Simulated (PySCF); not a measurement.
Isomers of C2H12Ge2OSi. Method: PySCF 2.14.0, PBE0-D3(BJ)/def2-SVP geometry optimisation, gas phase. Energies are electronic, without zero-point or thermal terms, for one conformer each. No frequencies were run at this level. Point groups hold within 0.08 Å.

Question: Order them by energy at this level, lowest first, and give relative energies in kcal/mol.
A. `[CH3:1][CH2:2][O:3][GeH2:4][GeH2:5][SiH3:6]` with C1–C2–O3–Ge4 180°, C2–O3–Ge4–Ge5 -178°, O3–Ge4–Ge5–Si6 -2°
B. `[CH3:1][O:2][CH2:3][GeH2:4][GeH2:5][SiH3:6]` with C1–O2–C3–Ge4 -179°, O2–C3–Ge4–Ge5 -8°, C3–Ge4–Ge5–Si6 -40°
C. `[CH3:1][C@@H:2]([GeH3:3])[GeH2:4][O:5][SiH3:6]` with C1–C2–Ge4–O5 -164°, C2–Ge4–O5–Si6 -69°

Answer: C (0.0), A (14.9), B (34.6).

As drawn, the lowest has an Si–O bond, which the highest lacks.

| SMILES | E (Eh) | E rel (kcal/mol) | dipole (D) | point group | A, B, C (MHz) |
| --- | --- | --- | --- | --- | --- |
| C[C@@H]([GeH3])[GeH2][O][SiH3] | -4600.64853 | 0.0 | 1.92 | C1 | 1414, 839.6, 573.4 |
| CC[O][GeH2][GeH2][SiH3] | -4600.62485 | 14.9 | 1.04 | near Cs | 1535, 784.7, 533.1 |
| CO[CH2][GeH2][GeH2][SiH3] | -4600.59335 | 34.6 | 2.17 | C1 | 1193, 1059, 628.8 |

Question: How do the relative energies change in single points at CAM-B3LYP/pcSseg-1 (no added dispersion term) on the same geometries?

Answer: 
```tsv
SMILES	PBE0-D3(BJ)/def2-SVP (kcal/mol)	CAM-B3LYP/pcSseg-1 (kcal/mol)	shift
C[C@@H]([GeH3])[GeH2][O][SiH3]	0.0	0.0	0.0
CC[O][GeH2][GeH2][SiH3]	14.9	18.8	+3.9
CO[CH2][GeH2][GeH2][SiH3]	34.6	40.7	+6.1
```

Each column counts from its own lowest isomer. The order is unchanged; the largest shift is 6.1 kcal/mol.

Wall times with 18 atoms in the input: CAM-B3LYP/pcSseg-1 NMR shielding (3 runs), 51 s to 1.7 min each; PBE0-D3(BJ)/def2-SVP geometry optimisation (3 runs), 5.2 to 8.2 min each. They ran on one thread of various Arm Neoverse processors. This isn't a like-for-like benchmark. The hosts were shared, so the times are rough.
